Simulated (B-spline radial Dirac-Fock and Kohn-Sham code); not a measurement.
## How core holes in Am³⁺ decay

System: the Am³⁺ ion in the configuration [Rn] 5f6.

Input of the calculation (task.json; shells as n, l, electrons):

```json
{"items": [{
  "Z": 95,
  "q": 3,
  "cfg": [[1, 0, 2], [2, 0, 2], [2, 1, 6], [3, 0, 2], [3, 1, 6], [3, 2, 10], [4, 0, 2], [4, 1, 6], [4, 2, 10], [4, 3, 14], [5, 0, 2], [5, 1, 6], [5, 2, 10], [5, 3, 6], [6, 0, 2], [6, 1, 6]],
  "A": 243,
  "rrms": 5.9048,
  "do": ["binding", "quiet", "decay"],
  "holes": ["K", "L1", "L2", "L3", "M1", "M2", "M3", "M4", "M5", "N1", "N2", "N3", "N4", "N5", "N6", "N7"]
}]}
```

Run with: `python xray_run.py task.json out`

Level of theory: independent-particle radiative and Coulomb Auger rates from relativistic LDA hole-state orbitals, with Dirac-Fock energies; an atomic code on a B-spline grid.

Partial widths are in eV. Coster-Kronig decay leaves a hole in the same principal shell; its rates are the weakest part of the model, often 1.5 to 2.5 times too large and more for N holes. Holes without an open Auger channel, or with an unreliable SCF state, are not listed.

| hole | radiative | Auger | Coster-Kronig | total | fluorescence yield | lifetime (fs) |
| --- | --- | --- | --- | --- | --- | --- |
| K (1s) | 103 | 2.17 | 0 | 105 | 0.979 | 0.00624 |
| L1 (2s) | 2.90 | 2.29 | 11.5 | 16.7 | 0.173 | 0.0394 |
| L2 (2p1/2) | 4.97 | 3.13 | 2.55 | 10.7 | 0.467 | 0.0618 |
| L3 (2p3/2) | 4.16 | 4.75 | 0 | 8.91 | 0.466 | 0.0739 |
| M1 (3s) | 0.141 | 1.72 | 18.0 | 19.9 | 0.00709 | 0.0331 |
| M2 (3p1/2) | 0.152 | 1.83 | 13.3 | 15.3 | 0.00992 | 0.0430 |
| M3 (3p3/2) | 0.170 | 2.61 | 8.53 | 11.3 | 0.0150 | 0.0582 |
| M4 (3d3/2) | 0.224 | 3.58 | 0.330 | 4.13 | 0.0543 | 0.159 |
| M5 (3d5/2) | 0.207 | 3.84 | 0 | 4.05 | 0.0511 | 0.163 |
| N1 (4s) | 0.00867 | 0.492 | 13.1 | 13.6 | 0.000637 | 0.0483 |
| N2 (4p1/2) | 0.0106 | 0.532 | 11.7 | 12.3 | 0.000865 | 0.0536 |
| N3 (4p3/2) | 0.00741 | 0.606 | 7.94 | 8.55 | 0.000866 | 0.0770 |
| N4 (4d3/2) | 0.00503 | 0.727 | 4.99 | 5.72 | 0.000880 | 0.115 |
| N5 (4d5/2) | 0.00387 | 0.831 | 5.44 | 6.28 | 0.000617 | 0.105 |
| N6 (4f5/2) | 0.000165 | 0.402 | 0 | 0.402 | 0.000411 | 1.64 |
| N7 (4f7/2) | 0.000148 | 0.480 | 0 | 0.480 | 0.000309 | 1.37 |
